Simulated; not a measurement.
Reactions of CH₆O₂SiSn (`O[Si]1([SnH3])CO1`).

Isolated molecules relaxed with PBE0-D4/def2-TZVP; ΔE leaves out vibrations. CBS: MP2 limit from def2 TZ/QZ plus the TZ coupled-cluster correction, frozen cores. def2 core potentials past Kr. For Sn outer-core shells are correlated without core-valence functions, which leaves a few kJ/mol of doubt a bond. One conformer a species, not always the lowest.

Problem. Order these by ΔE at CCSD(T)/CBS, lowest first. (Estimate.)
A. `O[Si]1([SnH3])CO1` + `C=CF` → `C=[CH][SnH3]` + `O[Si]1(F)CO1`
B. `O[Si]1([SnH3])CO1` + `O[Si](F)(F)F` → `F[Si](F)(F)[SnH3]` + `O[Si]1(O)CO1`
C. `O[Si]1([SnH3])CO1` + `[SiH3]O[Si](Cl)(Cl)Cl` → `Cl[Si](Cl)(Cl)[SnH3]` + `O[Si]1(O[SiH3])CO1`
D. `O[Si]1([SnH3])CO1` + `FC(F)[SiH3]` → `O[Si]1(F)CO1` + `F[CH]([SiH3])[SnH3]`
E. `O[Si]1([SnH3])CO1` + `NCS` → `O[Si]1(S)CO1` + `N[CH2][SnH3]`
F. `O[Si]1([SnH3])CO1` + `FCSS` → `FC[S][SnH3]` + `O[Si]1(S)CO1`
G. `O[Si]1([SnH3])CO1` + `C=C[SiH2]O[SiH3]` → `O[Si]1(O[SiH3])CO1` + `C=C[SiH2][SnH3]`

Solution. A (-1.86 eV), D (-1.69 eV), F (-1.39 eV), E (-0.69 eV), G (-0.26 eV), C (-0.08 eV), B (+0.13 eV).

Largest T1 diagnostic: 0.014, for `O[Si]1([SnH3])CO1`.

Wall times of runs on species here: PBE0-D4/def2-TZVP vibrational analysis (14 runs), 30 s to 6.9 min each. They ran on 2 to 4 threads of various AMD EPYC, Arm Neoverse and Intel Xeon processors (where recorded). Some shared hosts; development build.
